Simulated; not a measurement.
CH$_{7}$AlOSi at its PBE0-D4/def2-TZVP geometry, where that method's forces vanish. The species carries charge 0 and has multiplicity 1. The bonds changed during the relaxation, so this is another structure than the one it started from.

```xyz
11

O     0.5685   -1.0162   -0.3836
C     1.1384    0.3046   -0.0777
Si   -0.4821    1.3455    0.1386
Al   -1.3786   -0.9451    0.0535
H     1.1985   -1.7372   -0.2861
H     1.7141    0.2328    0.8475
H     1.7987    0.5868   -0.8989
H    -0.5697    2.3107   -0.9947
H    -0.3381    2.1520    1.3842
H    -1.5050   -1.7260    1.4401
H    -2.1447   -1.5079   -1.2229
```

(1) What forces (eV/Å) does r2SCAN-D4/def2-TZVPP give on these atoms in the Gaussian-basis code of the program? (Best estimate.)

## Answers

(1) The program gave:
```
O1  -0.199 -0.338 -0.091
C2   0.138  0.336  0.091
Si3 -0.055  0.088  0.015
Al4  0.032 -0.032 -0.006
H5   0.045 -0.032  0.002
H6   0.005 -0.010 -0.012
H7   0.007 -0.015  0.006
H8   0.010 -0.006  0.014
H9   0.008 -0.004 -0.019
H10 -0.003  0.010 -0.028
H11  0.013  0.003  0.028
```

Wall-clock times of runs on this molecule (11 atoms): PBE0-D4/def2-TZVPP single point, 5.5 s; r2SCAN-D4/def2-TZVPP single point, 9 s; PBE0-D4/def2-TZVP relaxation, 55 s; PBE0-D4/def2-TZVP vibrational analysis, 4 min. They ran on 2 threads of Arm Neoverse V1. The hosts were shared, so the times are rough. The program was a development build.
